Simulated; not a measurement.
Rn2+, configuration [Hg] 6p4 (the NIST ground configuration).

All-electron calculation, scalar-relativistic Kohn-Sham, PBEsol, spin-polarised, spherical densities, finite nucleus; open shells are filled with parallel spins first (spin-orbit coupling, left out, can overturn this in heavy ions); Fermi nuclear charge, rms radius 5.6915 fm. Program: a radial shooting solver on a logarithmic mesh with Libxc functionals.

Energy parts (eV):
part                       energy
total                  -640561.07
kinetic                 733919.35
electron-nucleus      -1605130.52
Hartree                 241883.18
exchange-correlation    -11233.07

Orbitals (lengths in bohr, moments of r in powers of bohr; r(max) is where P^2 peaks):
orbital  occ.  eigenvalue (eV)    r(max)
1s up       1        -98539.22  0.009131
1s down     1        -98539.17  0.009131
2s up       1        -17962.48   0.05344
2s down     1        -17962.46   0.05344
2p up       3        -15243.57   0.04491
2p down     3        -15243.53   0.04491
3s up       1        -4420.439    0.1508
3s down     1        -4420.408    0.1508
3p up       3        -3651.226    0.1519
3p down     3        -3651.191    0.1519
3d up       5        -2911.992    0.1239
3d down     5        -2911.959    0.1239
4s up       1        -1068.601    0.3375
4s down     1        -1068.550    0.3376
4p up       3        -816.6047    0.3578
4p down     3        -816.5504    0.3578
4d up       5        -539.1898    0.3622
4d down     5        -539.1293    0.3622
4f up       7        -236.7539    0.3206
4f down     7        -236.6876    0.3206
5s up       1        -221.3919    0.7195
5s down     1        -221.2526    0.7196
5p up       3        -147.6890    0.8004
5p down     3        -147.5476    0.8005
5d up       5         -66.1592    0.9349
5d down     5         -65.8699    0.9344
6s up       1         -41.1533     1.633
6s down     1         -39.8490     1.621
6p up       3         -25.6565     1.984
6p down     1         -24.1530     1.974

The highest occupied level is 6p down at -24.153 eV. Summed over all electrons, <r^2> = 55.78 bohr^2, which gives a Langevin (diamagnetic) susceptibility term of -44.2 x 10^-6 cm^3/mol. The density falls to 0.001 e/bohr^3 at r = 4.00 bohr. The spin density at the nucleus is -15.94 e/bohr^3 (1s -1.25, 2s 0.38, 3s 0.37, 4s 0.13, 5s 0.79, 6s -16.35). The electron density at the nucleus is 4.088e+06 e/bohr^3 (large components only). Spin moment in Bohr magnetons: 2.

Run time: the calculation behind this took 0.32 s of wall time on one thread (processor not recorded).
